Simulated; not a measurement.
Reactions of BH$_{4}$NOSe (`NB(O)[SeH]`).

Calculated with an electronic-structure code (gas phase, PBE0-D4/def2-TZVP geometries, no zero-point term in ΔE). CCSD(T)/CBS adds triple-zeta CCSD(T) − MP2 to the extrapolated MP2 energy (def2 sets, frozen cores). This one scheme is used for every species. Functionals use def2-TZVPP. def2 core potentials past Kr. For Ga, Hf, Se, Te outer-core shells are correlated without core-valence functions, which leaves a few kJ/mol of doubt a bond. Scalar relativity is left out up to krypton. Each species was taken in one conformer, which may not be the lowest.

```tsv
reaction	ωB97M-V (kJ/mol)	MP2/CBS(def2) (kJ/mol)	CCSD(T)/CBS(def2) (kJ/mol)
`NB(O)[SeH]` + `F[SiH]1CO1` → `F[Si]1([SeH])CO1` + `NBO`	-26	-26	-25
`NB(O)[SeH]` + `B1C[SiH2]1` → `[SeH][SiH]1BC1` + `NBO`	-33	-37	-34
`NB(O)[SeH]` + CH₃OH → `COB(N)O` + H₂Se	-77	-66	-72
`NB(O)[SeH]` + `[OH][GaH2]` → `[OH][GaH][SeH]` + `NBO`	-68	-71	-71
`NB(O)[SeH]` + `CC[TeH]` → `CC([SeH])[TeH]` + `NBO`	83	76	80
`NB(O)[SeH]` + `OPO` → `OP(O)[SeH]` + `NBO`	10	11	12
`NB(O)[SeH]` + `C[N](C)[Hf]([F])([Cl])[Cl]` → `C[N](C)[Hf]([F])([Cl])[SeH]` + `NB(O)Cl`	10	8	10
```

Largest T1 diagnostic: 0.015, for `[OH][GaH2]`.

Wall-clock times of runs on species here: PBE0-D4/def2-TZVP vibrational analysis (17 runs), 4.5 s to 4.3 min each. They ran on 2 to 4 threads of various AMD EPYC, Arm Neoverse and Intel Xeon processors (where recorded), plus one NVIDIA H100 GPU for 2 of the runs. Some shared hosts and GPUs; development build.
